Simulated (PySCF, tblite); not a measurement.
Isomers of C5H9N2 (doublet state), one GFN2-xTB conformer each. Single-point energies are computed at B3LYP/pcH-1 (PySCF, gas phase, no added dispersion term), electronic only. GFN2-xTB treats the open shell by occupation alone, and not every SCF solution was tested for stability.

```tsv
SMILES	GFN2-xTB relative energy (kcal/mol)
[H]/N=C(\C=C)C[N]C	12.9
[H]/N=C(\C=C)CN[CH2]	14.5
C=C[C](N)CN=C	0.0
[H]/N=C(/[CH]C)CN=C	1.2
```

Conformers: `[H]/[N:4]=[C:3](\[CH:2]=[CH2:1])[CH2:5][N:6][CH3:7]` (doublet state) with C1–C2–C3–N4 147°, C2–C3–C5–N6 86°, C3–C5–N6–C7 81°; `[H]/[N:5]=[C:4](/[CH2:3][NH:2][CH2:1])[CH:6]=[CH2:7]` (doublet state) with H–C1–N2–C3 -179° and 5°, C1–N2–C3–C4 172°, N2–C3–C4–N5 0°, C3–C4–C6–C7 -2°; `[CH2:1]=[CH:2][C:3]([NH2:4])[CH2:5][N:6]=[CH2:7]` (doublet state) with C1–C2–C3–N4 -179°, C2–C3–C5–N6 -176°, C3–C5–N6–C7 131°; `[H]/[N:5]=[C:4](\[CH2:3][N:2]=[CH2:1])[CH:6][CH3:7]` (doublet state) with C1–N2–C3–C4 119°, N2–C3–C4–N5 -132°, C3–C4–C6–C7 -179°.

Question: What does B3LYP/pcH-1 give for the same structures?

Answer: 
| SMILES | B3LYP/pcH-1 E (Eh) | B3LYP/pcH-1 (kcal/mol) | GFN2-xTB (kcal/mol) | point group |
| --- | --- | --- | --- | --- |
| C=C[C](N)CN=C | -305.39790 | 0.0 | 0.0 | C1 |
| [H]/N=C(/[CH]C)CN=C | -305.39252 | 3.4 | 1.2 | C1 |
| [H]/N=C(\C=C)CN[CH2] | -305.37717 | 13.0 | 14.5 | near Cs |
| [H]/N=C(\C=C)C[N]C | -305.36958 | 17.8 | 12.9 | C1 |

Both levels put the same isomer lowest; measured from each level's own lowest isomer, the values differ by up to 4.9 kcal/mol ([H]/N=C(\C=C)C[N]C: 12.9 against 17.8). Neighbours under 5.0 kcal/mol apart (C=C[C](N)CN=C and [H]/N=C(/[CH]C)CN=C; [H]/N=C(\C=C)CN[CH2] and [H]/N=C(\C=C)C[N]C) can change places with a better method, another conformer or zero-point energy.

Question: What happens when harmonic zero-point energies from GFN2-xTB frequencies are added?

Answer: 
```
              SMILES  ZPE (kcal/mol)  electronic (kcal/mol)  with ZPE (kcal/mol)
       C=C[C](N)CN=C            81.2                    0.0                  0.0
 [H]/N=C(/[CH]C)CN=C            81.2                    3.4                  3.4
[H]/N=C(\C=C)CN[CH2]            80.3                   13.0                 12.1
  [H]/N=C(\C=C)C[N]C            81.3                   17.8                 17.8
```

The zero-point energies span 1.0 kcal/mol. The order is unchanged.

Wall time of the runs with 16 atoms in the input: PySCF (4 runs), 49 to 63 s each. They ran on one thread of Arm Neoverse V1 or Intel Xeon Platinum 8581C. The times give a sense of scale. The hosts were shared with other jobs, which can slow a run.
